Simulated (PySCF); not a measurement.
All of these have the formula C5H8BFO2. Method used: TDDFT PBE0/def2-SVPD, vertical, gas phase, core orbitals frozen in the response in PySCF 2.14.0, density-fitted response routines. Geometries: PBE0-D3(BJ)/def2-SVP; one conformer of each isolated species. Triplets are in the Tamm–Dancoff approximation.

A. `F[C@@H]1COB(C2CC2)O1`
B. `F[C@@H]1C[C@@H]1B1OCCO1`
C. `OB(O)C1=C[C@@H](F)CC1`
D. `C=C(/C=C\F)CB(O)O`

Lowest singlet levels (six at most, fewer where fewer were computed) with oscillator strengths:

1. 5.55 eV (f 0.455); 6.05 eV (f 0.002); 6.51 eV (f 0.019); 6.67 eV (f 0.002); 6.81 eV (f 0.081); 7.02 eV (f 0.016); T1 3.06 eV
2. 7.82 eV (f 0.051); 7.98 eV (f 0.010); 8.09 eV (f 0.286); 8.16 eV (f 0.004); 8.20 eV (f 0.007); 8.43 eV (f 0.009); T1 7.18 eV
3. 7.14 eV (f 0.000); 7.60 eV (f 0.005); 7.68 eV (f 0.040); 7.79 eV (f 0.059); 7.94 eV (f 0.002); 7.95 eV (f 0.030); T1 6.90 eV
4. 6.01 eV (f 0.232); 6.52 eV (f 0.003); 6.53 eV (f 0.001); 7.21 eV (f 0.006); 7.42 eV (f 0.014); 7.44 eV (f 0.020); T1 3.79 eV

Problem. Which spectrum belongs to which structure?

Solution. 1 = D, 2 = A, 3 = B, 4 = C.
- A: S1 at 7.82 eV, HOMO→LUMO (91%); Löwdin shares by element: HOMO carbon 68% or more, oxygen 12% or more (atoms not listed hold the other 20%); LUMO boron 34%, carbon 11% or more, hydrogen 9% or more, oxygen 8% or more (atoms not listed hold the other 38%); HOMO -8.44 and LUMO 0.40 eV.
- B: S1 at 7.14 eV, HOMO→LUMO (94%); Löwdin shares by element: HOMO oxygen 55%, carbon 17% or more (atoms not listed hold the other 28%); LUMO boron 36%, carbon 21% or more, oxygen 7% or more (atoms not listed hold the other 36%); HOMO -8.00 and LUMO 0.40 eV.
- C: S1 at 6.01 eV, HOMO→LUMO (94%); Löwdin shares by element: HOMO carbon 75% or more (atoms not listed hold the other 25%); LUMO carbon 54% or more, boron 14%, oxygen 6% or more (atoms not listed hold the other 26%); HOMO -7.60 and LUMO -0.97 eV.
- D: S1 at 5.55 eV, HOMO→LUMO (96%); Löwdin shares by element: HOMO carbon 78% or more (atoms not listed hold the other 22%); LUMO carbon 78% or more (atoms not listed hold the other 22%); HOMO -6.79 and LUMO -1.05 eV.


Timing: 4 timed runs behind this (TDDFT PBE0/def2-SVPD; inputs of 17 atoms) needed 1.9 to 6 min of wall time each, on one thread of Arm Neoverse V1 or Arm Neoverse V2. The hosts were shared with other jobs.
